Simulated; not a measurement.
## Molecular dynamics of ClF$_{2}$HSi

The input (input.yaml):

```yaml
crystal:
  periodic: [false, false, false]
  atoms:
    - { symbol: Si, position_ang: [-0.366164, 1.0e-06, 0.308772] }
    - { symbol: H, position_ang: [0.831331, 0.0, 1.415859] }
    - { symbol: Cl, position_ang: [2.167331, -1.0e-06, 0.535348] }
    - { symbol: F, position_ang: [-0.601601, 1.271207, -0.62429] }
    - { symbol: F, position_ang: [-0.601598, -1.271206, -0.62429] }
basis:
  gaussian: { orbitals: "6-31G*" }
hamiltonian:
  xc: pbe0
  dispersion: d4
md:
  timestep: 0.5
  n_steps: 200
  ensemble: nve
  temperature: 100.0
  initial_velocities: maxwell_boltzmann
  seed: 10860
```

Launched with:

```bash
$ dft run input.yaml --threads 1 --pin off --max-ram 2048MiB --backend cpu --events-out ev --progress --plain --runs-dir out
```

It starts at the highest image of a converged band. Of that band: Neighbouring images differ by up to 1.7 eV, so the band resolves the path poorly. A vibrational analysis at the climbing image gives one clearly imaginary mode, 983i cm⁻¹: a first-order saddle point.

Output, in part (step lines, the closing report, with atoms numbered from 0):

```
md step     0: t =     0.00 fs  T =   100.0 K  F+E_penalty+E_count = -25838.08636170 eV  E_kin = 0.038778 eV  conserved = -25838.04758370 eV  (26 SCF iters)
md step     1: t =     0.50 fs  T =    99.5 K  F+E_penalty+E_count = -25838.08615416 eV  E_kin = 0.038571 eV  conserved = -25838.04758274 eV  (25 SCF iters)
md step     2: t =     1.00 fs  T =    97.9 K  F+E_penalty+E_count = -25838.08554247 eV  E_kin = 0.037962 eV  conserved = -25838.04758092 eV  (24 SCF iters)
md step     3: t =     1.50 fs  T =    95.4 K  F+E_penalty+E_count = -25838.08455350 eV  E_kin = 0.036975 eV  conserved = -25838.04757834 eV  (25 SCF iters)
md step     4: t =     2.00 fs  T =    91.9 K  F+E_penalty+E_count = -25838.08322659 eV  E_kin = 0.035651 eV  conserved = -25838.04757510 eV  (25 SCF iters)
md step     5: t =     2.50 fs  T =    87.8 K  F+E_penalty+E_count = -25838.08161203 eV  E_kin = 0.034041 eV  conserved = -25838.04757131 eV  (25 SCF iters)
md step     6: t =     3.00 fs  T =    83.0 K  F+E_penalty+E_count = -25838.07976918 eV  E_kin = 0.032202 eV  conserved = -25838.04756709 eV  (24 SCF iters)
md step     7: t =     3.50 fs  T =    77.9 K  F+E_penalty+E_count = -25838.07776460 eV  E_kin = 0.030202 eV  conserved = -25838.04756274 eV  (25 SCF iters)
[... lines left out ...]
Total energy: -25838.72770417 eV, -949.5557290097 hartree
Atom 0 at    -1.322114    -0.019089     0.137442 Å, force    -0.158276     1.183672     0.295518 eV/Å
Atom 1 at     3.409523    -0.081368    -0.437916 Å, force     0.351386    -0.073945    -0.769595 eV/Å
Atom 2 at     2.829187     0.028057     0.674216 Å, force    -0.400927     0.072914     0.786592 eV/Å
Atom 3 at    -0.534320     1.217041    -0.564832 Å, force    -0.244708    -0.275506     0.191772 eV/Å
Atom 4 at    -0.627496    -1.236857    -0.591238 Å, force     0.452524    -0.907136    -0.504287 eV/Å
Dipole moment:     0.032831    -0.061334    -0.140482 e Å
```

The steps, from the saved trajectory:

| time (fs) | T (K) | potential energy less start (eV) | conserved less start (meV/atom) |
| --- | --- | --- | --- |
| 0 | 100 | 0.000 | 0.00 |
| 3 | 83 | 0.007 | 0.00 |
| 6 | 52 | 0.018 | 0.01 |
| 9 | 46 | 0.021 | 0.01 |
| 12 | 90 | 0.004 | 0.01 |
| 15 | 189 | -0.035 | 0.01 |
| 18 | 303 | -0.079 | -0.01 |
| 21 | 405 | -0.118 | 0.02 |
| 24 | 640 | -0.209 | -0.03 |
| 27 | 838 | -0.286 | 0.03 |
| 30 | 1199 | -0.426 | -0.04 |
| 33 | 1479 | -0.535 | 0.01 |
| 36 | 1667 | -0.608 | -0.07 |
| 39 | 1638 | -0.596 | 0.01 |
| 42 | 1735 | -0.634 | -0.06 |
| 45 | 1696 | -0.619 | 0.03 |
| 48 | 1690 | -0.617 | -0.03 |
| 51 | 1666 | -0.607 | 0.01 |
| 54 | 1761 | -0.644 | -0.04 |
| 57 | 1740 | -0.636 | -0.01 |
| 60 | 1673 | -0.610 | -0.01 |
| 63 | 1630 | -0.593 | 0.00 |
| 66 | 1635 | -0.595 | 0.00 |
| 69 | 1667 | -0.608 | -0.04 |
| 72 | 1626 | -0.592 | 0.02 |
| 75 | 1673 | -0.610 | -0.04 |
| 78 | 1624 | -0.591 | 0.03 |
| 81 | 1636 | -0.596 | -0.05 |
| 84 | 1566 | -0.568 | 0.03 |
| 87 | 1681 | -0.613 | -0.05 |
| 90 | 1708 | -0.623 | 0.03 |
| 93 | 1767 | -0.647 | -0.04 |
| 96 | 1732 | -0.633 | 0.01 |
| 99 | 1780 | -0.652 | -0.03 |

The run went to its last step. The conserved energy stayed within 0.075 meV per atom of its start (net change 0.019 meV per atom), so the integration is sound. The kinetic energy rose, since the run started high on the potential surface and went downhill. It ends in pieces (ClH + F2Si), so much of that is their flight and rotation, not heat. A run of 0.1 ps of so small a system gives no equilibrium averages. The orbitals stay closed-shell, which can raise the energy where a bond breaks towards radicals; this wasn't checked here.

Between its relaxed ends the band would form H2–Cl3 and break Si1–H2, Si1–Cl3. These pairs go: H2–Cl3 1.60 → 1.26 Å, Si1–H2 1.63 → 4.77 Å, Si1–Cl3 2.54 → 4.19 Å. In the last frame they stand as after the step (other bonds may differ from the relaxed reactants and products). It ends as ClH + F2Si. Pairs count as bonded within 1.25 times the sum of covalent radii (0.12 Å more for H–H).

Last frame:

```xyz
5
Properties=species:S:1:pos:R:3
Si -1.322 -0.019 0.137
H 3.409 -0.081 -0.438
Cl 2.829 0.028 0.674
F -0.534 1.217 -0.565
F -0.627 -1.237 -0.591
```

Time of the run: 7.8 min on 1 thread of Arm Neoverse V1, with other jobs on the host, peak memory 0.13 GiB.
